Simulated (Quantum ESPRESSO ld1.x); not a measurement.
Neutral calcium, configuration [Ar] 3d1 4s1 (not the ground configuration). Calculated with ld1.x of Quantum ESPRESSO 7.5: scalar-relativistic Kohn-Sham, LDA (Slater exchange, Perdew-Zunger correlation), spin-polarised, spherical densities, point nucleus; open shells are filled with parallel spins first.

Unscreened Slater integrals over Kohn-Sham orbitals (cm^-1). They are taken over the spin-up orbitals.

integral,value
"F0(3d,3d)",67288
"F2(3d,3d)",26849
"F4(3d,3d)",16038
"F0(3d,4s)",52836
"G2(3d,4s)",16470
"F0(3d,3p)",93522
"F2(3d,3p)",35709
"G1(3d,3p)",42455
"G3(3d,3p)",24652
"F0(3d,3s)",96046
"G2(3d,3s)",29871
"F0(4s,4s)",47945
"F0(4s,3p)",62006
"G1(4s,3p)",3720.1
"F0(4s,3s)",62476
"G0(4s,3s)",2457.3
"F0(3p,3p)",153820
"F2(3p,3p)",76537
"F0(3p,3s)",161190
"G1(3p,3s)",106420
"F0(3s,3s)",169640

Derived for the open shells (J is the average intra-shell exchange parameter used in DFT+U). 3d: Racah B = F2/49 - 5 F4/441 = 366.1 cm^-1, C = 35 F4/441 = 1273 cm^-1, C/B = 3.48, F4/F2 = 0.597, J = (F2 + F4)/14 = 3063 cm^-1.

Run time: the run behind this took 0.71 s of wall time on one thread (processor not recorded).
